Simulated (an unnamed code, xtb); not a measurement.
Pulling on the Se1–H2 bond in hydrogen selenide (SMILES [SeH2]) (multiplicity 1 held, fragments rigid). Energies count from the point at 1.470 Å.
Geometry at that point (charge 0, multiplicity 1):
```xyz
3

Se     0.000     0.057     0.002
H     -1.053    -0.969    -0.038
H      1.050    -0.971    -0.046
```

R- and RO- levels are restricted; in cc, def2 and unpolarised 6-31G sets they are followed outwards from rest. Curves can end on different states.

Correlated levels freeze the cores. Filled d and f shells under p-block atoms count as core.

Run with the unnamed code (Gaussian basis) for Hartree–Fock, density functionals and correlated methods; xtb for the GFN methods.  The GFN methods have no spin term and hold the electronic entropy of 300 K.

Task: One of these levels gives 7.576 eV for the energy at R = 4.705 Å. Name it.
A) R-r2SCAN/cc-pVTZ
B) R-HF/cc-pVTZ
C) GFN2-xTB
D) R-CCSD/cc-pVTZ

Result: B, R-HF/cc-pVTZ. The others give 3.646 (GFN2-xTB), 5.456 (R-r2SCAN/cc-pVTZ), 4.110 (R-CCSD/cc-pVTZ). This far out a closed-shell determinant cannot describe the two radicals, so R-CCSD ends too high, as R-HF and R-r2SCAN do by more: a failure of the restricted methods, not the bond's true energy.

Doubts at one or more of the structures used: a restricted determinant that unrestricted orbitals would lower (R-HF/cc-pVTZ, R-r2SCAN/cc-pVTZ, R-CCSD/cc-pVTZ); other coupled-cluster roots lie near (R-CCSD/cc-pVTZ); T1 above 0.05 (R-CCSD/cc-pVTZ).

The unnamed code is an electronic-structure program.
